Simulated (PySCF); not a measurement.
C₄H₁₀BN, SMILES C=CB(C)NC. Atoms are numbered in the order given.

```xyz
16

C     -1.6910    -1.0725     0.8321
C     -1.1327     0.1472     0.7851
B     -0.0058     0.6211    -0.2070
C     -0.1724     2.0227    -0.9334
N      1.1391    -0.1501    -0.4630
C      1.5614    -1.4113     0.1132
H     -1.3497    -1.8897     0.1864
H     -2.5305    -1.3107     1.4954
H     -1.5727     0.9123     1.4422
H     -0.2559     2.8317    -0.1852
H      0.6563     2.2805    -1.6141
H     -1.1110     2.0540    -1.5142
H      1.7958     0.2172    -1.1454
H      0.9590    -1.6383     1.0023
H      1.4510    -2.2547    -0.5932
H      2.6210    -1.3731     0.4194
```

Coordinates come from a B3LYP-D3(BJ)/def2-SVP optimisation. This is a generated structure with no PubChem entry under its InChIKey; it may be hypothetical. Other conformers were not sampled.

All values below come from PBE/def2-TZVP (PySCF).

ESP charges are fitted to the potential on shells at 1.4 to 2.0 van der Waals radii. Atomic charges (e):

```json
[
 {"atom": "C1", "Löwdin": "-0.19", "meta-Löwdin": "-0.24", "ESP fit": "-0.45", "IAO": "-0.29", "Mulliken": "-0.25"},
 {"atom": "C2", "Löwdin": "-0.12", "meta-Löwdin": "-0.20", "ESP fit": "-0.14", "IAO": "-0.26", "Mulliken": "-0.22"},
 {"atom": "B3", "Löwdin": "-0.68", "meta-Löwdin": "0.12", "ESP fit": "0.41", "IAO": "0.21", "Mulliken": "0.17"},
 {"atom": "C4", "Löwdin": "-0.27", "meta-Löwdin": "-0.46", "ESP fit": "-0.85", "IAO": "-0.57", "Mulliken": "-0.45"},
 {"atom": "N5", "Löwdin": "0.18", "meta-Löwdin": "-0.26", "ESP fit": "-0.32", "IAO": "-0.34", "Mulliken": "-0.23"},
 {"atom": "C6", "Löwdin": "-0.31", "meta-Löwdin": "-0.25", "ESP fit": "-0.39", "IAO": "-0.32", "Mulliken": "-0.30"},
 {"atom": "H7", "Löwdin": "0.12", "meta-Löwdin": "0.11", "ESP fit": "0.18", "IAO": "0.14", "Mulliken": "0.12"},
 {"atom": "H8", "Löwdin": "0.12", "meta-Löwdin": "0.12", "ESP fit": "0.17", "IAO": "0.14", "Mulliken": "0.11"},
 {"atom": "H9", "Löwdin": "0.16", "meta-Löwdin": "0.11", "ESP fit": "0.11", "IAO": "0.14", "Mulliken": "0.09"},
 {"atom": "H10", "Löwdin": "0.15", "meta-Löwdin": "0.13", "ESP fit": "0.20", "IAO": "0.16", "Mulliken": "0.13"},
 {"atom": "H11", "Löwdin": "0.13", "meta-Löwdin": "0.11", "ESP fit": "0.17", "IAO": "0.13", "Mulliken": "0.10"},
 {"atom": "H12", "Löwdin": "0.15", "meta-Löwdin": "0.13", "ESP fit": "0.21", "IAO": "0.16", "Mulliken": "0.13"},
 {"atom": "H13", "Löwdin": "0.20", "meta-Löwdin": "0.23", "ESP fit": "0.29", "IAO": "0.26", "Mulliken": "0.20"},
 {"atom": "H14", "Löwdin": "0.13", "meta-Löwdin": "0.13", "ESP fit": "0.15", "IAO": "0.16", "Mulliken": "0.15"},
 {"atom": "H15", "Löwdin": "0.11", "meta-Löwdin": "0.11", "ESP fit": "0.13", "IAO": "0.14", "Mulliken": "0.12"},
 {"atom": "H16", "Löwdin": "0.11", "meta-Löwdin": "0.11", "ESP fit": "0.13", "IAO": "0.14", "Mulliken": "0.12"}
]
```

Computed Mayer and Wiberg (Löwdin basis) orders of the bonds:
| bond | Mayer | Wiberg |
|---|---|---|
| C1–C2 | 1.90 | 2.12 |
| C2–B3 | 1.00 | 1.16 |
| B3–C4 | 1.02 | 1.27 |
| B3–N5 | 1.42 | 1.71 |
| N5–C6 | 0.95 | 1.32 |
| C1–H7 | 0.95 | 0.88 |
| C1–H8 | 0.95 | 0.89 |
| C2–H9 | 0.93 | 0.80 |
| C4–H10 | 0.94 | 0.86 |
| C4–H11 | 0.95 | 0.87 |
| C4–H12 | 0.94 | 0.86 |
| N5–H13 | 0.91 | 0.82 |
| C6–H14 | 0.97 | 0.90 |
| C6–H15 | 0.96 | 0.92 |
| C6–H16 | 0.96 | 0.92 |
